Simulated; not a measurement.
The gradient vanishes at this geometry of Mo2O3.

```xyz
5

O     -1.6885    -0.6784     0.0000
Mo    -1.0955     1.1105     0.0000
Mo     0.2716    -0.6502     0.0000
O      0.6310     1.4479     0.0000
O      1.8814    -1.2298     0.0000
```
Charge 0, spin multiplicity 1.

### Question
A frequency calculation with PBE0-D3(BJ)/def2-TZVP with def2 ECPs, restricted follows. What does it show?

### Answer
First-order saddle, 181i cm⁻¹. Harmonic wavenumbers (cm⁻¹): 181i, 108, 217, 308, 345, 426 (the lowest ones). The lowest imaginary mode moves mainly O5. Stepping along it and relaxing lowers the energy by 0.78 eV: the network is kept, and the end is three-dimensional, with a short Mo–Mo contact and 5 Mo–O bonds (1 Mo with 2 O neighbours, 1 Mo with 3 O neighbours, 1 O with 1 neighbour, 2 O with 2 neighbours) (that point against this one: Mo–O 1.69/1.82/1.89/1.91/1.99 against 1.71/1.76/1.88/1.96/2.13 Å; sorted bond angles differing by up to 47°; Mo–O–Mo–O torsions 3/109/115° against 0/180°), and the point group is then C1 (minimum). The finite-difference Hessian keeps the D3 coordination weights fixed. Spin–orbit coupling is left out, which matters for heavy atoms. The multiplicity was held at 1; other spin states were not compared, and one may lie lower.
